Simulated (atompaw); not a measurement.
## Building the PAW (atompaw) potential for gold (PBE, scalar-relativistic).

atompaw 4.2.0.5 input, output lines left out:

```
Au 79
GGA-PBE scalarrelativistic loggrid 2001 logderivrange -11 5 401
6 6 5 4 0 0
6 0 0
6 1 0
5 2 9.5
0 0 0
c
c
c
c
v
v
c
c
c
v
v
c
c
v
c
2
1.75 1.40 1.60 1.60
n
n
y
-1.15
n
custom rrkj vanderbiltortho gaussian
3 1 ultrasoft
1.45
1.75
1.75
1.75
1.30
1.30
```

All-electron outer shells of the reference configuration (PBE, scalar-relativistic, ld1.x):

```csv
shell,level (eV),outermost node (bohr),outermost maximum (bohr)
5s,-123.23,0.48,0.84
4f,-95.98,–,0.37
5p,-74.62,0.52,0.96
5d,-21.15,0.56,1.21
6s,-17.85,1.11,2.18
6p,-10.50,1.30,2.84
```

**Question.** Does this generation succeed?

**Answer.** No. atompaw 4.2.0.5 stopped with "atompaw: The overlap operator has at least one negative eigenvalue!": the overlap operator built from these waves and projectors is not positive definite.

Timing: the atompaw run behind this lasted 6.2 s of wall time on one thread (processor not recorded).
